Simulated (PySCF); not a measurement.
# SMILES [CH3][Be]1([CH3])<-[n]2ccccc2-c2cccc[n]->12, C$_{12}$H$_{14}$BeN$_{2}$

Geometry (Å), atoms numbered from 1 in this order:
```xyz
29

Be    1.1256   -0.0004    0.7937
C     0.9762   -0.0111    2.6182
H    -0.0607    0.0469    2.9372
H     1.4914    0.8199    3.0881
H     1.3856   -0.9126    3.0619
C     2.8011    0.0085    0.0619
H     2.7683   -0.0595   -1.0221
H     3.4157   -0.8171    0.4047
H     3.3512    0.9139    0.2969
N     0.1719    1.2478    0.1183
C     0.2868    2.5661    0.2017
C    -0.5854    3.4348   -0.4148
C    -1.6396    2.9024   -1.1623
C    -1.7650    1.5345   -1.2528
C    -0.8358    0.7198   -0.5952
C    -0.8364   -0.7185   -0.5956
C    -1.7675   -1.5324   -1.2516
C    -1.6433   -2.9004   -1.1614
C    -0.5883   -3.4339   -0.4158
C     0.2859   -2.5661    0.1990
N     0.1720   -1.2478    0.1160
H     1.1184    2.9161    0.7933
H    -0.4577    4.5013   -0.3221
H    -2.3423    3.5538   -1.6596
H    -2.5680    1.0955   -1.8234
H    -2.5717   -1.0926   -1.8201
H    -2.3479   -3.5511   -1.6571
H    -0.4606   -4.5006   -0.3240
H     1.1198   -2.9170    0.7870
```

Theory: PySCF 2.14.0, GIAO B3LYP/def2-SVP magnetisability, rotational g tensor and spin-rotation constants, non-relativistic, gas phase. Geometry: GFN2-xTB.

Give the nuclear spin-rotation constants along the inertial axes (H = +C I·J) beside the isotropic shieldings.

Rotational constants 0.9258, 0.5452, 0.3864 GHz. A star marks the isotopologue with that one atom substituted, in its own axes.
```tsv
atom	isotope	Caa (kHz)	Cbb (kHz)	Ccc (kHz)	mean (kHz)	σ (ppm)
Be1	9Be	-0.038	-0.023	-0.012	-0.025	106.5
H3	1H	-0.114	-0.034	-0.016	-0.055	33.5
H4	1H	-0.035	-0.029	-0.044	-0.036	32.2
H5	1H	-0.024	-0.037	-0.044	-0.035	32.4
H7	1H	-0.113	-0.035	-0.015	-0.055	33.4
H8	1H	-0.037	-0.028	-0.044	-0.036	32.2
H9	1H	-0.023	-0.038	-0.044	-0.035	32.4
N10	14N	0.225	0.118	0.005	0.116	-32.8
N21	14N	0.225	0.118	0.005	0.116	-32.9
H22	1H	-0.070	0.050	-0.034	-0.018	23.0
H23	1H	0.105	-0.061	-0.041	0.001	24.7
H24	1H	-0.024	0.017	-0.040	-0.015	24.2
H25	1H	-0.065	0.044	-0.039	-0.020	23.8
H26	1H	-0.065	0.044	-0.039	-0.020	23.8
H27	1H	-0.024	0.017	-0.040	-0.015	24.2
H28	1H	0.105	-0.061	-0.041	0.001	24.7
H29	1H	-0.070	0.050	-0.034	-0.018	23.0
C2	13C*	0.106	0.067	0.041	0.071	187.5
C11	13C*	0.381	0.233	0.047	0.220	50.1
C12	13C*	0.413	0.173	0.036	0.207	73.2
C13	13C*	0.365	0.233	0.034	0.211	60.7
C14	13C*	0.311	0.235	0.035	0.193	73.4
C15	13C*	0.433	0.203	0.052	0.229	47.6
```
For the geometry as given, no vibrational averaging.

Timing: the PySCF run behind this (29 atoms in its input) needed 3.3 min of wall time on one thread of Intel Xeon at 2.7 GHz, with a peak memory of 1.4 GiB. The host was shared, so the time is rough.
